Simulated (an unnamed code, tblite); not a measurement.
Cost and result up the ladder for WS2(NMe2)2 (C₄H₁₂N₂S₂W) (21 atoms). Charge 0, multiplicity 1. Geometry: PBE-D4/def2-SVP.

```tsv
atom	x (Å)	y (Å)	z (Å)
W1	-0.5003	0.7160	-1.0159
S2	-2.6252	0.9907	-1.3429
S3	0.7183	1.7153	-2.5024
N4	-0.0922	-1.1980	-1.0548
C5	1.0829	-1.8249	-1.6445
C6	-0.9635	-2.1460	-0.3698
H7	1.7143	-2.3112	-0.8637
H8	1.6965	-1.0778	-2.1793
H9	0.7787	-2.6165	-2.3691
H10	-1.8515	-1.6361	0.0513
H11	-1.3248	-2.9284	-1.0776
H12	-0.4253	-2.6582	0.4620
N13	-0.0490	1.4091	0.7584
C14	1.3402	1.6606	1.1248
C15	-0.9778	1.6274	1.8594
H16	1.4685	2.7123	1.4726
H17	2.0126	1.5053	0.2594
H18	1.6671	0.9852	1.9501
H19	-2.0197	1.4654	1.5291
H20	-0.7628	0.9390	2.7106
H21	-0.8871	2.6710	2.2423
```

The unnamed code on 2 threads of AMD EPYC 7R13 on a shared host and a share (18 GiB) of an NVIDIA H100 80GB HBM3; xTB runs through tblite. Times are rough, summed over both states, and most runs start from the orbitals of an earlier one. PBE0-D4/def2-TZVP serves as the yardstick here, not as an exact answer. The other state is a doublet.

In the def2 sets W takes a core potential; there is no spin–orbit coupling. The xTB rows come from tblite.

Raw xTB energies of ions are shifted by several eV.

```csv
level,functions,wall time,vertical IE (eV),difference from PBE0-D4/def2-TZVP (eV),remarks
GFN1-xTB,75,–,12.65,4.74,–
GFN2-xTB,63,–,12.22,4.31,–
PBE-D4/def2-TZVP (with forces),372,13 s,7.65,-0.26,–
BHLYP-D4/def2-TZVP,372,21 s,7.97,0.05,spin-contaminated (⟨S²⟩ 0.92) (+1 doublet)
PBE0-D4/def2-TZVP (with forces),372,25 s,7.91,0.00,–
```
